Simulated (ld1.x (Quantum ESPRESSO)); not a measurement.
Which setting gave this result? (Pu (Z = 94), TM)

Base potential:

ld1.x (Quantum ESPRESSO) 7.5 input, shortened:

```
&input
   title='Pu', zed=94., rel=1, dft='PBE', iswitch=3,
   config='[Rn] 5f6 6d0 7s0 7p0'
 /
 &inputp
   pseudotype=2, tm=.true., lloc=-2, rcloc=2.05,
   nlcc=.false.
 /
4
7S  1  0   0.00   0.00  2.90  2.90  0.0
6P  2  1   6.00   0.00  1.70  1.70  0.0
6D  3  2   0.00   0.00  3.75  3.75  0.0
5F  4  3   6.00   0.00  1.05  1.05  0.0
 &test
   configts(1)='5f6 6p6 6d0 7s0 7p0'
 /
```

Cutoffs, loose and tight: the cutoffs (Ry, on a coarse ladder) from which the occupation-weighted sum of valence levels, in a spherical-Bessel basis at the reference potential, stays within 10 and 1 mRy of its value at 400 Ry. They do not see the model core or the augmentation charge, which bear on the density cutoff. Test errors are all-electron minus pseudo excitation energies from the reference, over the configurations 5f6 6p6 6d0 7s2 7p0; 5f6 6p6 6d0 7s1 7p0; 5f5 6p6 6d0 7s0 7p0; 5f5 6p6 6d1 7s1 7p0; 5f7 6p6 6d0 7s0 7p0; 5f6 6p6 6d0 7s0 7p1; 5f6 6p6 6d1 7s1 7p0; variants that change the core or the reference have their own tests. The largest error is taken over the tests solved by every variant that gives reliable tests at all, those not shown here included: 5f5 6p6 6d0 7s0 7p0; 5f5 6p6 6d1 7s1 7p0; 5f6 6p6 6d0 7s0 7p1; 5f6 6p6 6d0 7s1 7p0; 5f6 6p6 6d0 7s2 7p0; 5f6 6p6 6d1 7s1 7p0.

Only the f radius is moved (1 further runs of the sweep failed or gave no value and are left out):

| f radius (bohr) | cutoff, loose | cutoff, tight | bound ghosts | largest test error (meV) |
| --- | --- | --- | --- | --- |
| 0.86 | 260 Ry | 300 Ry | s | -139 |
| 0.98 | 200 Ry | 230 Ry | s | -143 |
| 1.12 | 160 Ry | 180 Ry | s | -144 |
| 1.26 | 140 Ry | 160 Ry | s | -143 |
| 1.52 | 110 Ry | 140 Ry | s | -135 |

Problem. One more run gave cutoff, loose: 120 Ry; cutoff, tight: 140 Ry; bound ghosts: s; largest test error (meV): -140. Which value of the f radius was used?

Solution. 1.4 bohr. The loose cutoff moves one way along this sweep, from 260 Ry at 0.86 to 110 Ry at 1.52 bohr, which places the run between 1.26 and 1.52 bohr.

Cost: 7 timed runs behind this took 2.2 to 2.3 s of wall time each (median 2.2 s), on one thread (processor not recorded).
